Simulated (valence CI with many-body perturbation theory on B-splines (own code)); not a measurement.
Energy levels of Mt¹⁰¹⁺

Calculated by relativistic CI+MBPT: six valence electrons over a frozen Dirac-Fock core [He], a basis of 9 s, 9 p, 8 d, 6 f, 3 g, 1 h functions for each j, with the one-electron correlation potential Σ1, the two-electron term Σ2, the three-electron term Σ3, Breit, model QED; selected CI, second order for the rest, scaled by the run's own slope (own B-spline code, finite nucleus).

The last digits are not significant, and no measured levels were compared; by estimate large intervals hold to a few tenths of a per cent, small ones and those within an open d or f shell to about a per cent. Among the levels kept, up to 4300 cm⁻¹ of a level comes from second order outside the variational space, and about a tenth of that is noise between levels of different J, which matters for small intervals.

Levels 1 to 45 of 69, with energies above the lowest level, (2s^2 2p1/2^2 2p3/2^2) J=2. "Leading %" is the weight of the configuration and term that name the level; weights of strongly mixed levels are sums over their largest components and can fall short, so below about 35 % the name and the second component can differ from the true leading terms, or belong to a minority configuration. In the jj column 3d3/2^4 stands for four electrons in 3d with j = 3/2. Lifetimes count E1, E2, E3, M1 and M2 decay at the calculated energies, and are blank where another channel may lead or the interval is too uncertain; long ones can be off by a factor of two.

```tsv
No.	Configuration	Term	J	E (eV)	Leading %	g	Leading jj	Lifetime
1	2s2.2p4	3P	2	0	67	1.255	2s^2 2p1/2^2 2p3/2^2 (100 %)	
2	2s2.2p4	1S	0	113	66		2s^2 2p1/2^2 2p3/2^2 (100 %)	2.96 ms
3	2s2.2p4	3P	1	9533	100	1.433	2s^2 2p1/2 2p3/2^3 (100 %)	126 fs
4	2s2.2p4	1D	2	9544	67	1.072	2s^2 2p1/2 2p3/2^3 (100 %)	273 fs
5	2s.2p5	3P°	2	10265	100	1.410	2s 2p1/2^2 2p3/2^3 (100 %)	1.52 fs
6	2s.2p5	1P°	1	10421	66	1.101	2s 2p1/2^2 2p3/2^3 (100 %)	632 as
7	2s2.2p3.3s	3P°	2	17973	50	1.430	2s^2 2p1/2^2 2p3/2 3s (100 %)	1.08 fs
8	2s2.2p3.3s	1P°	1	17990	33	1.081	2s^2 2p1/2^2 2p3/2 3s (100 %)	464 as
9	2s2.2p3.3p	3D	2	18196	26	1.096	2s^2 2p1/2^2 2p3/2 3p1/2 (100 %)	43.4 fs
10	2s2.2p3.3p	3P	1	18198	33	1.415	2s^2 2p1/2^2 2p3/2 3p1/2 (100 %)	61.6 fs
11	2s2.2p4	3P	0	19192	66		2s^2 2p3/2^4 (100 %)	43.3 fs
12	2s.2p5	3P°	0	19848	100		2s 2p1/2 2p3/2^4 (100 %)	751 as
13	2s.2p5	3P°	1	19890	66	1.201	2s 2p1/2 2p3/2^4 (100 %)	736 as
14	2p6	1S	0	20759	100		2p1/2^2 2p3/2^4 (100 %)	378 as
15	2s2.2p3.3p	3D	3	20955	52	1.278	2s^2 2p1/2^2 2p3/2 3p3/2 (100 %)	8.61 fs
16	2s2.2p3.3p	3P	1	20957	34	1.280	2s^2 2p1/2^2 2p3/2 3p3/2 (100 %)	8.64 fs
17	2s2.2p3.3p	3P	2	21007	46	1.276	2s^2 2p1/2^2 2p3/2 3p3/2 (100 %)	8.61 fs
18	2s2.2p3.3p	3P	0	21056	67		2s^2 2p1/2^2 2p3/2 3p3/2 (100 %)	6.95 fs
19	2s2.2p3.3d	3D°	2	21151	33	1.004	2s^2 2p1/2^2 2p3/2 3d3/2 (100 %)	1.05 fs
20	2s2.2p3.3d	3F°	3	21160	27	1.015	2s^2 2p1/2^2 2p3/2 3d3/2 (100 %)	2.30 fs
21	2s2.2p3.3d	3D°	1	21170	37	1.016	2s^2 2p1/2^2 2p3/2 3d3/2 (100 %)	462 as
22	2s2.2p3.3d	3P°	0	21186	66		2s^2 2p1/2^2 2p3/2 3d3/2 (100 %)	13.0 fs
23	2s2.2p3.3d	3F°	4	21700	52	1.201	2s^2 2p1/2^2 2p3/2 3d5/2 (100 %)	282 fs
24	2s2.2p3.3d	3D°	2	21720	34	1.181	2s^2 2p1/2^2 2p3/2 3d5/2 (100 %)	195 as
25	2s2.2p3.3d	3D°	3	21740	49	1.189	2s^2 2p1/2^2 2p3/2 3d5/2 (100 %)	86.5 as
26	2s2.2p3.3d	1P°	1	21767	31	1.098	2s^2 2p1/2^2 2p3/2 3d5/2 (100 %)	127 as
27	2s2.2p3.4s	3P°	2	27165	50	1.436	2s^2 2p1/2^2 2p3/2 4s (100 %)	1.10 fs
28	2s2.2p3.4s	1P°	1	27170	33	1.076	2s^2 2p1/2^2 2p3/2 4s (100 %)	751 as
29	2s2.2p3.4p	3P	1	27250	33	1.408	2s^2 2p1/2^2 2p3/2 4p1/2 (100 %)	1.35 fs
30	2s2.2p3.4p	3D	2	27252	26	1.102	2s^2 2p1/2^2 2p3/2 4p1/2 (100 %)	1.37 fs
31	2s2.2p3.3s	5S°	2	27504	54	1.540	2s^2 2p1/2 2p3/2^2 3s (100 %)	2.18 fs
32	2s2.2p3.3s	3D°	3	27517	100	1.249	2s^2 2p1/2 2p3/2^2 3s (100 %)	1.67 fs
33	2s2.2p3.3s	3S°	1	27525	56	1.257	2s^2 2p1/2 2p3/2^2 3s (100 %)	461 as
34	2s2.2p3.3s	1D°	2	27537	68	0.964	2s^2 2p1/2 2p3/2^2 3s (100 %)	494 as
35	2s2.2p3.3s	3P°	0	27633	100		2s^2 2p1/2 2p3/2^2 3s (100 %)	1.06 fs
36	2s2.2p3.3s	3P°	1	27634	67	1.243	2s^2 2p1/2 2p3/2^2 3s (100 %)	814 as
37	2s2.2p3.3p	5P	1	27713	46	1.593	2s^2 2p1/2 2p3/2^2 3p1/2 (100 %)	61.2 fs
38	2s2.2p3.3p	3F	2	27717	33	1.143	2s^2 2p1/2 2p3/2^2 3p1/2 (100 %)	54.0 fs
39	2s2.2p3.3p	3F	3	27724	44	1.027	2s^2 2p1/2 2p3/2^2 3p1/2 (100 %)	52.4 fs
40	2s2.2p3.3p	3P	2	27831	48	1.251	2s^2 2p1/2 2p3/2^2 3p1/2 (99 %)	26.9 fs
41	2s2.2p3.3p	3D	1	27833	74	0.574	2s^2 2p1/2 2p3/2^2 3p1/2 (100 %)	53.6 fs
42	2s2.2p3.3p	3P	0	27944	65		2s^2 2p1/2 2p3/2^2 3p1/2 (99 %)	26.7 fs
43	2s.2p4.3s	5P	3	28135	67	1.475	2s 2p1/2^2 2p3/2^2 3s (100 %)	1.87 fs
44	2s.2p4.3s	3P	2	28193	56	1.307	2s 2p1/2^2 2p3/2^2 3s (98 %)	483 as
45	2s.2p4.3s	3S	1	28333	57	1.806	2s 2p1/2^2 2p3/2^2 3s (92 %)	572 as
```

The ionisation energy to 2s2.2p3 2P°_3/2 of the next ion comes out as 37772 eV (NIST: 37800 ± 500 eV (theoretical)). All 69 levels together are meant to be complete up to 28740 eV.

Cost: the run behind this took 5 min on one thread of Intel Xeon at 2.3 GHz. The host was shared with other jobs.
